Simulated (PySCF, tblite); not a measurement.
Isomers of C9H13F. Level: GFN2-xTB in tblite, geometry and Hessian alike; calculated harmonic values, unscaled, isolated species. The method is semi-empirical: single wavenumbers can be off by several per cent or more. One conformer each.

Electronic energies: PBE0/pcSseg-1 single points on the GFN2-xTB geometries (PySCF, gas phase).

| SMILES | electronic energy, lowest = 0 (kcal/mol) |
| --- | --- |
| C#CC/C(C)=C(/C)CCF | 42.6 |
| C=CC1=C[C@@H](F)[C@H](CC)C1 | 0.0 |
| CC(C)C1=CC=C[C@]1(C)F | 2.7 |
| C=C(C)[C@@]1(C(C)C)C=C1F | 58.0 |
| C#C/C(F)=C/[C@H](C)C(C)C | 38.7 |
| C=C[C@@H]1C=C(CCC)[C@@H]1F | 27.3 |
| C=C/C(=C\CF)C(=C)CC | 28.0 |
| C=CC[C@@H]1C[C@@H]1/C=C\CF | 34.2 |

Problem. How do GFN2-xTB zero-point energies change the relative energies?

Solution. 
```tsv
SMILES	ZPE (kcal/mol)	of it from modes above 1550 cm⁻¹	electronic (kcal/mol)	with ZPE, lowest = 0 (kcal/mol)	lowest mode (cm⁻¹)	rings
C=CC1=C[C@@H](F)[C@H](CC)C1	122.1	60.9	0.0	0.0	52	1
CC(C)C1=CC=C[C@]1(C)F	121.7	61.5	2.7	2.3	32	1
C=C[C@@H]1C=C(CCC)[C@@H]1F	121.4	61.1	27.3	26.5	23	1
C=C/C(=C\CF)C(=C)CC	119.9	63.7	28.0	25.7	29	0
C=CC[C@@H]1C[C@@H]1/C=C\CF	120.8	61.4	34.2	32.9	16	1
C#C/C(F)=C/[C@H](C)C(C)C	120.4	62.3	38.7	36.9	30	0
C#CC/C(C)=C(/C)CCF	119.9	61.9	42.6	40.4	31	0
C=C(C)[C@@]1(C(C)C)C=C1F	120.3	62.0	58.0	56.1	11	1
```

The zero-point energies span 2.2 kcal/mol, from `C=C/C(=C\CF)C(=C)CC` to `C=CC1=C[C@@H](F)[C@H](CC)C1`. The lowest isomer stays, but the order above it changes.

Problem. And how do the electronic energies of GFN2-xTB itself compare?

Solution. `C=CC1=C[C@@H](F)[C@H](CC)C1` 0.7; `CC(C)C1=CC=C[C@]1(C)F` 0.0; `C=C[C@@H]1C=C(CCC)[C@@H]1F` 27.8; `C=C/C(=C\CF)C(=C)CC` 30.8; `C=CC[C@@H]1C[C@@H]1/C=C\CF` 32.0; `C#C/C(F)=C/[C@H](C)C(C)C` 35.0; `C#CC/C(C)=C(/C)CCF` 34.7; `C=C(C)[C@@]1(C(C)C)C=C1F` 53.5 kcal/mol, lowest = 0. Against the energies above, taken from the same isomer `C=CC1=C[C@@H](F)[C@H](CC)C1`, the largest difference is 8.6 kcal/mol.

Problem. What do entropy and thermal enthalpy add at 298.15 K and 1 bar (rigid rotor, harmonic oscillator, one conformer each)?

Solution. 
| SMILES | point group | symmetry number | S (cal/(mol K)) | H − H(0) (kcal/mol) | ZPE + H − H(0) − TS (kcal/mol) |
| --- | --- | --- | --- | --- | --- |
| C=CC1=C[C@@H](F)[C@H](CC)C1 | C1 | 1 | 100.8 | 7.23 | 99.3 |
| CC(C)C1=CC=C[C@]1(C)F | C1 | 1 | 101.4 | 7.45 | 98.9 |
| C=C/C(=C\CF)C(=C)CC | C1 | 1 | 110.2 | 8.17 | 95.2 |
| C#C/C(F)=C/[C@H](C)C(C)C | C1 | 1 | 109.6 | 8.30 | 96.0 |
| C#CC/C(C)=C(/C)CCF | C1 | 1 | 113.9 | 8.54 | 94.5 |

Not tabulated: `C=C[C@@H]1C=C(CCC)[C@@H]1F` (lowest mode only 23 cm⁻¹); `C=CC[C@@H]1C[C@@H]1/C=C\CF` (lowest mode only 16 cm⁻¹); `C=C(C)[C@@]1(C(C)C)C=C1F` (lowest mode only 11 cm⁻¹).

Wall times with 23 atoms in the input: PBE0/pcSseg-1 NMR shielding in PySCF (8 runs), 51 s to 2.1 min each. They ran on one thread of various Arm Neoverse processors. Each time covers all that its run computed. The hosts were shared, so the times are rough.
